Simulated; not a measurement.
Species: Am2+. Configuration: [Rn] 5f7. Method: scalar-relativistic Kohn-Sham, AM05, spin-unpolarised, spherical densities, point nucleus; computed with a radial shooting solver on a logarithmic mesh with Libxc functionals.

Normalised radial functions P(r) = r R(r), r in bohr:

r,5d,6p
0.0009471,0.0000,0.0022
0.001482,0.0001,0.0045
0.002302,0.0003,0.0090
0.003574,0.0009,0.0178
0.005549,0.0028,0.0343
0.008616,0.0087,0.0629
0.01338,0.0260,0.1059
0.02077,0.0722,0.1528
0.03225,0.1780,0.1606
0.05008,0.3598,0.0567
0.07776,0.5119,-0.1529
0.1217,0.2962,-0.1997
0.189,-0.4099,0.1506
0.2934,-0.6734,0.2724
0.4556,0.3599,-0.3077
0.7075,1.2780,-0.3106
1.098,0.8452,0.5900
1.706,0.2013,0.8694
2.648,0.0152,0.4058
4.112,0.0002,0.0678

5d: eigenvalue -124.55 eV, 2 radial nodes at r = 0.149, 0.405 bohr, <r> = 0.825 bohr, 90 % of the charge inside 1.20 bohr. 6p: eigenvalue -36.505 eV, 4 radial nodes at r = 0.0570, 0.162, 0.371, 0.835 bohr, <r> = 1.73 bohr, 90 % of the charge inside 2.50 bohr.

Timing: the calculation behind this took 0.26 s of wall time on one thread (processor not recorded).
